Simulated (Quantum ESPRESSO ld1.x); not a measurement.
Results of a calculation; reference values are marked as such.
Cf II, 97 electrons, occupied as [Rn] 5f10 7s1. Level of theory: scalar-relativistic Kohn-Sham, exchange-only LDA, spin-polarised, spherical densities, point nucleus; open shells are filled with parallel spins first (ld1.x of Quantum ESPRESSO 7.5).

Normalised radial functions P(r) = r R(r), r in bohr:

r	7s down
0.0009712	0.0265
0.001557	0.0340
0.002516	0.0417
0.004067	0.0462
0.006572	0.0416
0.01054	0.0204
0.01703	-0.0217
0.02752	-0.0638
0.04447	-0.0469
0.07186	0.0552
0.1152	0.0787
0.1862	-0.0974
0.3009	-0.0376
0.4863	0.1852
0.7796	-0.1437
1.26	-0.2207
2.036	0.3430
3.29	0.6024
5.275	0.3205
8.525	0.0575

7s down (empty): eigenvalue -7.585 eV, 6 radial nodes at r = 0.0136, 0.0570, 0.147, 0.320, 0.670, 1.56 bohr, <r> = 3.62 bohr, 90 % of the charge inside 5.30 bohr.

Timing: the run behind this needed 1.1 s (wall time) on one thread (processor not recorded).
